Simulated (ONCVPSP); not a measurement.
# indium: ONCV pseudisation with PBE, scalar-relativistic reference atom.

indium, optimised norm-conserving Vanderbilt (ONCV), made with ONCVPSP 4.0.1 (PBE, scalar-relativistic). Core [Kr], reference 4d10 5s2 5p1. Waves: 5s: rc 1.65 bohr, ncon 4, nbas 8, qcut 4.8 1/bohr, 2 projectors, debl 2.2 Ha; 5p: rc 2.65 bohr, ncon 3, nbas 6, qcut 3.7 1/bohr, 3 projectors, debl 1.1 Ha; 4d: rc 1.05 bohr, ncon 5, nbas 10, qcut 9.9 1/bohr, 3 projectors, debl 1 Ha; f scattering state at 0.38 Ha: rc 2.80 bohr, ncon 4, nbas 9, qcut 4.3 1/bohr, 2 projectors, debl 2.1 Ha. Local part: polynomial inside 0.75 bohr (lpopt 5, dvloc0 4 Ha). Core correction: Teter function, fcfact 3.5, rcfact 1.6.

All-electron outer shells of the reference configuration (PBE, scalar-relativistic, ld1.x):

| shell | level (eV) | outermost node (bohr) | outermost maximum (bohr) |
| --- | --- | --- | --- |
| 4s | -119.66 | 0.41 | 0.77 |
| 4p | -78.13 | 0.42 | 0.82 |
| 4d | -18.62 | 0.40 | 0.94 |
| 5s | -8.21 | 1.02 | 2.16 |
| 5p | -2.52 | 1.14 | 2.85 |

Question: Is a potential produced?

Answer: No. ONCVPSP 4.0.1 stopped with "optimize: ERROR ps0norm > uunorm, code will stop": the continuity conditions at rc already need more norm inside rc than the all-electron wave has, so norm conservation cannot be met. It happened in the s channel.

Run time: the ONCVPSP run behind this lasted 0.33 s of wall time on one thread (processor not recorded).
